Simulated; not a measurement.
The numbers below are computed, except where a source is named.
Species: Dy8+. Configuration: [Kr] 4d10 4f8 5s2 5p2 (the NIST ground configuration).

Code: a radial shooting solver on a logarithmic mesh with Libxc functionals. Model: scalar-relativistic Kohn-Sham, SOGGA, spin-polarised, spherical densities, point nucleus; open shells are filled with parallel spins first (spin-orbit coupling, left out, can overturn this in heavy ions).

Energy parts (eV):
part                      energy
total                 -330216.75
kinetic                356322.29
electron-nucleus      -800889.57
Hartree                121275.86
exchange-correlation    -6925.33

Orbitals (lengths in bohr, moments of r in powers of bohr; <r^-3> diverges for s and p1/2):
| orbital | occ. | eigenvalue (eV) | <r^-3> | <r> | <r^2> |
|---|---|---|---|---|---|
| 1s up | 1 | -53770.66 | - | 0.02112 | 0.0006096 |
| 1s down | 1 | -53770.46 | - | 0.02112 | 0.0006096 |
| 2s up | 1 | -9061.721 | - | 0.08979 | 0.009524 |
| 2s down | 1 | -9061.530 | - | 0.08979 | 0.009523 |
| 2p up | 3 | -8055.567 | 12800 | 0.07946 | 0.007709 |
| 2p down | 3 | -8055.339 | 12800 | 0.07946 | 0.007709 |
| 3s up | 1 | -2118.292 | - | 0.2347 | 0.06293 |
| 3s down | 1 | -2115.317 | - | 0.2345 | 0.06283 |
| 3p up | 3 | -1809.446 | 2721 | 0.2336 | 0.06322 |
| 3p down | 3 | -1806.464 | 2727 | 0.2333 | 0.06309 |
| 3d up | 5 | -1411.918 | 364.2 | 0.2123 | 0.05291 |
| 3d down | 5 | -1409.591 | 365.1 | 0.2120 | 0.05276 |
| 4s up | 1 | -523.1641 | - | 0.5286 | 0.3153 |
| 4s down | 1 | -516.8618 | - | 0.5286 | 0.3153 |
| 4p up | 3 | -421.1071 | 617.0 | 0.5592 | 0.3555 |
| 4p down | 3 | -414.8618 | 615.6 | 0.5592 | 0.3554 |
| 4d up | 5 | -282.0110 | 69.84 | 0.6029 | 0.4207 |
| 4d down | 5 | -275.7471 | 69.69 | 0.6028 | 0.4204 |
| 4f up | 7 | -128.8127 | 10.91 | 0.7189 | 0.6316 |
| 4f down | 1 | -122.3491 | 10.89 | 0.7218 | 0.6386 |
| 5s up | 1 | -163.5295 | - | 1.180 | 1.551 |
| 5s down | 1 | -157.4441 | - | 1.189 | 1.576 |
| 5p up | 2 | -134.5758 | 118.1 | 1.304 | 1.898 |
| 5p down | 0 | -128.9249 | 114.4 | 1.320 | 1.949 |
| 5d up | 0 | -95.8493 | 11.48 | 1.558 | 2.725 |
| 5d down | 0 | -91.2580 | 10.67 | 1.596 | 2.860 |
| 5f up | 0 | -59.0366 | 1.792 | 2.127 | 5.143 |
| 5f down | 0 | -56.3137 | 1.608 | 2.211 | 5.540 |
| 6s up | 0 | -77.0958 | - | 2.249 | 5.609 |
| 6s down | 0 | -74.7115 | - | 2.283 | 5.784 |
| 6p up | 0 | -66.4295 | 39.63 | 2.476 | 6.816 |

The highest occupied level is 4f down at -122.35 eV. The configuration is held as typed, so some empty levels lie below it. Summed over all electrons, <r^2> = 20.05 bohr^2, which gives a Langevin (diamagnetic) susceptibility term of -15.9 x 10^-6 cm^3/mol. Spin moment in Bohr magnetons: 8. The density falls to 0.001 e/bohr^3 at r = 2.57 bohr.

The run behind this took 0.24 s on one thread (processor not recorded).
